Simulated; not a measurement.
A nudged elastic band was laid between two geometries of CH4F2Si (8 atoms, charge 0, multiplicity 1).

Method: RKS PBE-D4/def2-SVP.

| Quantity | Value |
| --- | --- |
| movable images | 5 |
| climbing image | yes |
| spring | 5.0 eV/Å² |
| optimiser | quadratic models (default) |
| start path | through a guess of the saddle point |
| force threshold | 0.05 eV/Å |
| iteration limit | 60 |
| end points | relaxed |

Image 0:

```xyz
8
Properties=species:S:1:pos:R:3
Si 0.194 -0.032 0.382
H -0.308 -0.290 1.765
C 2.042 0.025 0.200
H 2.494 -0.940 0.502
H 2.321 0.227 -0.853
H 2.475 0.825 0.834
F -0.448 1.381 -0.122
F -0.412 -1.196 -0.589
```

Image 6:

```xyz
8
Properties=species:S:1:pos:R:3
Si -1.095 -0.119 0.005
H 1.602 0.099 1.767
C 2.128 0.083 0.792
H 1.911 -0.865 0.264
H 1.800 0.937 0.172
H 3.217 0.160 0.972
F -0.667 1.115 -1.000
F -0.538 -1.411 -0.854
```

**Question.** Which bonds break or form, and what moves?

**Answer.** Bonds broken: Si1–H2, Si1–C3. Bonds formed: H2–C3. CH4F2Si becomes CH4 + F2Si.

**Question.** What energy profile does the band end with?

**Answer.** It converged. The highest image is number 3 of 0 to 6, 79.9 kcal/mol above the first end and 49.3 kcal/mol above the last; the last end lies 30.6 kcal/mol above the first. Neighbouring images differ by up to 2.4 eV, so the band resolves the path poorly. A vibrational analysis at the climbing image gives one clearly imaginary mode, 1272i cm⁻¹: a first-order saddle point. The orbitals stay closed-shell, which can raise the energy where a bond breaks towards radicals; this wasn't checked here.

```tsv
image	path coordinate (Å)	energy (kcal/mol)	Si1–H2 (Å)	Si1–C3 (Å)	H2–C3 (Å)
0	0.00	0.0	1.49	1.86	2.84
1	0.68	0.5	1.49	1.86	2.80
2	1.36	24.0	1.46	1.85	2.24
3	2.03	79.9	1.50	2.17	1.67
4	2.81	35.1	2.03	2.73	1.14
5	3.58	30.9	2.73	3.24	1.11
6	4.35	30.6	3.23	3.32	1.11
```

**Question.** What is the geometry of the highest image?

**Answer.** 
```xyz
8
Properties=species:S:1:pos:R:3
Si -0.250 -0.022 0.408
H 0.718 0.033 1.553
C 1.923 0.002 0.401
H 2.239 -1.045 0.233
H 1.941 0.614 -0.526
H 2.554 0.493 1.168
F -0.422 1.280 -0.578
F -0.345 -1.355 -0.542
```

The band took 11 iterations and roughly 100 core-seconds.

Run time: 100 s on 1 thread of Arm Neoverse V2 (shared host), peak memory 0.14 GiB.
